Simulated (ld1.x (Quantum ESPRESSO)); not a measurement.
**Building the TM potential for gold (PBE, scalar-relativistic).**

| Item | Value |
| --- | --- |
| Element | gold (Au) |
| Generator | ld1.x (Quantum ESPRESSO) 7.5 |
| Type | norm-conserving Troullier–Martins (Kleinman–Bylander form) |
| Functional | PBE |
| Relativity | scalar-relativistic |
| Frozen core | [Kr] 4d10 4f14 |
| Valence charge | 19 |
| Reference configuration | 5s2 5p6 5d10 6s0.75 6p0 (charge +0.25) |
| Partial waves | 5p (bound): rc 1.65 bohr; 5d (bound): rc 0.45 bohr; 5f channel at 0.1 Ry: rc 1.60 bohr; 5s (bound): rc 1.30 bohr |
| Local potential | the s channel |
| Core correction | a·sin(br)/r model core, default radius (core density twice the valence density) |

Occupied shells without a wave of their own: 6s. They enter only through the test configuration that unscreens the potential, and ld1.x also counts them in the model core charge.

Q: Does the generator finish with these settings?

A: No. ld1.x (Quantum ESPRESSO) 7.5 stopped with "run_pseudo: Errors in PS-KS equation": the pseudo-atom solver did not find the valence states with the expected number of nodes, which is the usual sign of a ghost state. The 5d radius of 0.45 bohr lies inside the outermost node of the all-electron wave at 0.56 bohr. Before that it printed "Warning: n=3, l=2 expected 0 nodes, found 1".

Timing: the calculation behind this lasted 2.5 s of wall time on one thread (processor not recorded).
